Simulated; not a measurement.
Correlation energies from several functionals, in hartree. Species: Tc2+ [Kr] 4d5; Cn [Rn] 5f14 6d10 7s2; Hs+ [Rn] 5f14 6d5 7s2; Ca2+ [Ar]; N4+ [He] 2s1. Method: non-relativistic Kohn-Sham, PBE, spin-polarised, spherical densities, point nucleus; computed with a radial shooting solver on a logarithmic mesh with Libxc functionals. Every spin shell is full or empty, so the densities are truly spherical. Functionals are evaluated on that one density, not self-consistently.

[
 {"functional": "PW92", "Tc2+": "-3.8597", "Cn": "-12.205", "Hs+": "-11.620", "Ca2+": "-1.5128", "N4+": "-0.21464"},
 {"functional": "VWN5", "Tc2+": "-3.8777", "Cn": "-12.251", "Hs+": "-11.665", "Ca2+": "-1.5199", "N4+": "-0.21566"},
 {"functional": "PZ", "Tc2+": "-3.8516", "Cn": "-12.223", "Hs+": "-11.631", "Ca2+": "-1.5100", "N4+": "-0.21383"},
 {"functional": "Wigner", "Tc2+": "-2.0909", "Cn": "-6.0869", "Hs+": "-5.7294", "Ca2+": "-0.94684", "N4+": "-0.11384"},
 {"functional": "Chachiyo", "Tc2+": "-3.8028", "Cn": "-12.085", "Hs+": "-11.501", "Ca2+": "-1.4869", "N4+": "-0.21101"},
 {"functional": "PBEsol", "Tc2+": "-2.3944", "Cn": "-8.2425", "Hs+": "-7.8106", "Ca2+": "-0.85854", "N4+": "-0.073787"},
 {"functional": "PW91", "Tc2+": "-2.2844", "Cn": "-7.9250", "Hs+": "-7.5089", "Ca2+": "-0.81191", "N4+": "-0.069551"},
 {"functional": "AM05", "Tc2+": "-3.5870", "Cn": "-11.581", "Hs+": "-11.022", "Ca2+": "-1.3773", "N4+": "-0.18788"},
 {"functional": "OP (B88)", "Tc2+": "-1.9608", "Cn": "-6.1745", "Hs+": "-5.8519", "Ca2+": "-0.76809", "N4+": "-0.078163"},
 {"functional": "r2SCAN", "Tc2+": "-2.1135", "Cn": "-7.4756", "Hs+": "-7.0939", "Ca2+": "-0.73168", "N4+": "-0.056094"},
 {"functional": "B95", "Tc2+": "-2.5503", "Cn": "-9.2860", "Hs+": "-8.7971", "Ca2+": "-0.87940", "N4+": "-0.077260"},
 {"functional": "Tao-Mo", "Tc2+": "-2.0264", "Cn": "-7.2921", "Hs+": "-6.8995", "Ca2+": "-0.68637", "N4+": "-0.039802"}
]

Time and hardware: 5 timed runs behind this took 0.13 to 0.54 s of wall time each (median 0.29 s), on one thread (processor not recorded).
